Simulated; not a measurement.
Reactions of CH3ClOSi (`CO[Si]Cl`).

Computed with an electronic-structure code on PBE0-D4/def2-TZVP structures; ΔE is electronic, products minus reactants. CBS: MP2 limit from def2 TZ/QZ plus the TZ coupled-cluster correction, frozen cores. This one scheme is used for every species. Functionals use def2-TZVPP. Elements past krypton have def2 core potentials. For Br, Hf, Se, Sn outer-core shells are correlated without core-valence functions, which leaves a few kJ/mol of doubt a bond. Scalar relativity is left out up to krypton. Each species was taken in one conformer, which may not be the lowest.

```csv
reaction,PBE-D4 (kJ/mol),CCSD/CBS(def2) (kJ/mol),ωB97M-V (kJ/mol),CCSD(T)/CBS(def2) (kJ/mol)
`CO[Si]Cl` + HCl → `Cl[Si]Cl` + CH₃OH,17,24,24,24
`CO[Si]Cl` + H–F → `F[Si]Cl` + CH₃OH,-18,-20,-23,-17
`CO[Si]Cl` + `[SiH3][AlH][SnH3]` → `C[SiH2][AlH][SnH3]` + `O[Si]Cl`,-84,-88,-87,-88
`CO[Si]Cl` + NH₃ → `N[Si]Cl` + CH₃OH,38,37,39,39
`CO[Si]Cl` + `[Cl][Hf]([Cl])([Cl])[SeH]` → `C[Se][Hf]([Cl])([Cl])[Cl]` + `O[Si]Cl`,-43,-44,-43,-47
`CO[Si]Cl` + HBr → `CO[Si]Br` + HCl,-1,-1,2,-1
`CO[Si]Cl` + H₂O → `O[Si]Cl` + CH₃OH,7,7,5,9
`CO[Si]Cl` + `O[SiH](F)[SiH2]Cl` → `Cl[Si]Cl` + `CO[SiH2][SiH](O)F`,37,34,36,35
```

Largest T1 diagnostic: 0.014, for `[SiH3][AlH][SnH3]`.

Wall-clock times of runs on species here: PBE0-D4/def2-TZVP vibrational analysis (15 runs), 0.8 s to 2.8 min each. They ran on 2 to 4 threads of AMD EPYC 7R13 or Arm Neoverse V2 (where recorded). Some shared hosts; development build.
